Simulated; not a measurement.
Nudged elastic band run: CH₃BrCl₂Hf

Input file:

```yaml
crystal:
  periodic: [false, false, false]
  atoms:
    - { symbol: Hf, position_ang: [-0.71084, 0.325488, 0.638657] }
    - { symbol: Br, position_ang: [-2.719199, -1.007738, 0.004199] }
    - { symbol: C, position_ang: [0.84122, -0.349952, -0.717425] }
    - { symbol: H, position_ang: [0.55238, -0.171133, -1.767332] }
    - { symbol: Cl, position_ang: [-0.908285, 2.617223, 0.195248] }
    - { symbol: Cl, position_ang: [0.127644, -0.167444, 2.769921] }
    - { symbol: H, position_ang: [1.028642, -1.430483, -0.594717] }
    - { symbol: H, position_ang: [1.788338, 0.184037, -0.528449] }
basis:
  gaussian: { orbitals: def2-SVP }
hamiltonian:
  xc: r2scanh
  dispersion: d4
neb:
  order_check: false
  images: 5
  f_tol: 0.05
  max_iterations: 60
  final_atoms:
    - { symbol: Hf, position_ang: [-0.70968729, 0.31925775, 0.64038378] }
    - { symbol: Br, position_ang: [-2.81524868, -0.66280946, -0.26222146] }
    - { symbol: C, position_ang: [0.84371859, -0.34969548, -0.71758897] }
    - { symbol: H, position_ang: [0.8967157, -1.45232888, -0.74159656] }
    - { symbol: Cl, position_ang: [-0.6224019, 2.65633876, 0.51156746] }
    - { symbol: Cl, position_ang: [-0.07306087, -0.54899357, 2.72062193] }
    - { symbol: H, position_ang: [1.83175123, 0.03285863, -0.40641004] }
    - { symbol: H, position_ang: [0.64811323, 0.00537025, -1.74465414] }
  initial_path:
    images:
      - { positions_ang: [[-0.71084, 0.325488, 0.638657], [-2.719199, -1.007738, 0.004199], [0.84122, -0.349952, -0.717425], [0.55238, -0.171133, -1.767332], [-0.908285, 2.617223, 0.195248], [0.127644, -0.167444, 2.769921], [1.028642, -1.430483, -0.594717], [1.788338, 0.184037, -0.528449]] }
      - { positions_ang: [[-0.48880136, 0.44553831, 0.74115165], [-2.55251182, -1.00468875, -0.25594325], [0.86707757, -0.36489356, -0.71442111], [0.28112442, -0.42562263, -1.57578112], [-0.89172991, 2.70003415, 0.34964413], [-0.06309898, -0.16064787, 2.88155701], [1.20677995, -1.37083224, -0.56183236], [1.64106014, 0.1811106, -0.86427296]] }
      - { positions_ang: [[-0.26676271, 0.56558862, 0.84364631], [-2.38582465, -1.0016395, -0.51608549], [0.89293513, -0.37983512, -0.71141723], [0.00986883, -0.68011226, -1.38423023], [-0.87517482, 2.7828453, 0.50404026], [-0.25384197, -0.15385174, 2.99319302], [1.3849179, -1.31118149, -0.52894772], [1.49378229, 0.17818419, -1.20009693]] }
      - { positions_ang: [[-0.04472407, 0.68563892, 0.94614096], [-2.21913747, -0.99859025, -0.77622774], [0.9187927, -0.39477668, -0.70841334], [-0.26138675, -0.93460189, -1.19267935], [-0.85861973, 2.86565644, 0.65843639], [-0.44458495, -0.14705561, 3.10482903], [1.56305584, -1.25153073, -0.49606307], [1.34650443, 0.17525779, -1.53592089]] }
      - { positions_ang: [[-0.26637848, 0.56351186, 0.8442219], [-2.41784121, -0.88666332, -0.60489231], [0.89376799, -0.37974961, -0.71147188], [0.1246474, -1.10717755, -1.04231842], [-0.77988045, 2.79588388, 0.60948008], [-0.32074359, -0.28103493, 2.97676], [1.65262097, -0.82340094, -0.46617873], [1.11370736, 0.11862861, -1.60549864]] }
      - { positions_ang: [[-0.48803289, 0.44138481, 0.74230284], [-2.61654494, -0.77473639, -0.43355689], [0.86874329, -0.36472255, -0.71453043], [0.51068155, -1.27975321, -0.89195749], [-0.70114118, 2.72611132, 0.56052377], [-0.19690223, -0.41501425, 2.84869096], [1.7421861, -0.39527116, -0.43629438], [0.88091029, 0.06199943, -1.67507639]] }
      - { positions_ang: [[-0.70968729, 0.31925775, 0.64038378], [-2.81524868, -0.66280946, -0.26222146], [0.84371859, -0.34969548, -0.71758897], [0.8967157, -1.45232888, -0.74159656], [-0.6224019, 2.65633876, 0.51156746], [-0.07306087, -0.54899357, 2.72062193], [1.83175123, 0.03285863, -0.40641004], [0.64811323, 0.00537025, -1.74465414]] }
```

Command:

```bash
$ dft run input.yaml --threads 4 --pin off --max-ram 5120MiB --backend cpu --events-out ev --progress --plain --runs-dir out
```

Output, in part (warnings, iteration lines, the closing report on the highest movable image, with atoms numbered from 0):

```
NEB end point (image 0): max|allowed force component| = 3.120e-3 eV/Å (the criterion of neb.relax_end_points is 1.000e-2)
NEB end point (image 6): max|allowed force component| = 2.087e-2 eV/Å (the criterion of neb.relax_end_points is 1.000e-2)
NEB iter   1: max|band force component| = 1.002e1 eV/Å  barrier→ = 3.5618 eV  barrier← = 3.5618 eV  Δτ_max = 0.1991 Å  (195 SCF iters)
NEB iter   2: max|band force component| = 2.890e0 eV/Å  barrier→ = 2.2287 eV  barrier← = 2.2287 eV  Δτ_max = 0.1954 Å  (175 SCF iters)
NEB iter   3: max|band force component| = 2.512e0 eV/Å  barrier→ = 1.3864 eV  barrier← = 1.3863 eV  Δτ_max = 0.1973 Å  (174 SCF iters)
NEB iter   4: max|band force component| = 1.448e0 eV/Å  barrier→ = 0.7871 eV  barrier← = 0.7870 eV  Δτ_max = 0.1994 Å  (163 SCF iters)
NEB iter   5: max|band force component| = 9.046e-1 eV/Å  barrier→ = 0.4243 eV  barrier← = 0.4243 eV  Δτ_max = 0.1977 Å  (153 SCF iters)
NEB iter   6: max|band force component| = 6.766e-1 eV/Å  barrier→ = 0.2112 eV  barrier← = 0.2111 eV  Δτ_max = 0.1992 Å  (148 SCF iters)
NEB iter   7: max|band force component| = 5.057e-1 eV/Å  barrier→ = 0.1042 eV  barrier← = 0.1042 eV  Δτ_max = 0.1900 Å  (150 SCF iters)
NEB iter   8: max|band force component| = 2.783e-1 eV/Å  barrier→ = 0.0648 eV  barrier← = 0.0648 eV  CI = image 3  Δτ_max = 0.0370 Å  (150 SCF iters)
NEB iter   9: max|band force component| = 1.253e-1 eV/Å  barrier→ = 0.0583 eV  barrier← = 0.0582 eV  CI = image 3  Δτ_max = 0.0276 Å  (135 SCF iters)
NEB iter  10: max|band force component| = 4.011e-2 eV/Å  barrier→ = 0.0564 eV  barrier← = 0.0564 eV  CI = image 3  Δτ_max = 0.0000 Å  (260 SCF iters)
Total energy: -97471.62317283 eV, -3582.0160829623 hartree
Atom 0 at    -0.691995     0.368185     0.613792 Å, force    -0.040107    -0.013172    -0.007603 eV/Å
Atom 1 at    -2.818058    -0.625553    -0.220429 Å, force    -0.018963    -0.002025     0.005001 eV/Å
Atom 2 at     0.855476    -0.411977    -0.703363 Å, force     0.035100     0.019334     0.030512 eV/Å
Atom 3 at     0.419339    -1.075793    -1.468798 Å, force     0.018044     0.004554    -0.005435 eV/Å
Atom 4 at    -0.626995     2.697093     0.370935 Å, force     0.012780     0.006784     0.001565 eV/Å
Atom 5 at    -0.127004    -0.366612     2.765054 Å, force     0.009471     0.002572     0.006457 eV/Å
Atom 6 at     1.604129    -0.991309    -0.136247 Å, force    -0.010925    -0.003821    -0.016296 eV/Å
Atom 7 at     1.385008     0.405964    -1.220842 Å, force    -0.005399    -0.014226    -0.014200 eV/Å
Dipole moment:     0.221491    -0.115365    -0.192591 e Å
```

It converged. A vibrational analysis at the climbing image gives one clearly imaginary mode, 134i cm⁻¹: a first-order saddle point.

Final band:

| image | path coordinate (Å) | energy (kJ/mol) |
| --- | --- | --- |
| 0 | 0.00 | 0.0 |
| 1 | 0.56 | 1.4 |
| 2 | 1.13 | 4.0 |
| 3 | 1.69 | 5.4 |
| 4 | 2.26 | 4.1 |
| 5 | 2.83 | 1.4 |
| 6 | 3.40 | 0.0 |

Time of the run: 8 min on 4 threads of Arm Neoverse N1, with other jobs on the host, peak memory 0.43 GiB.
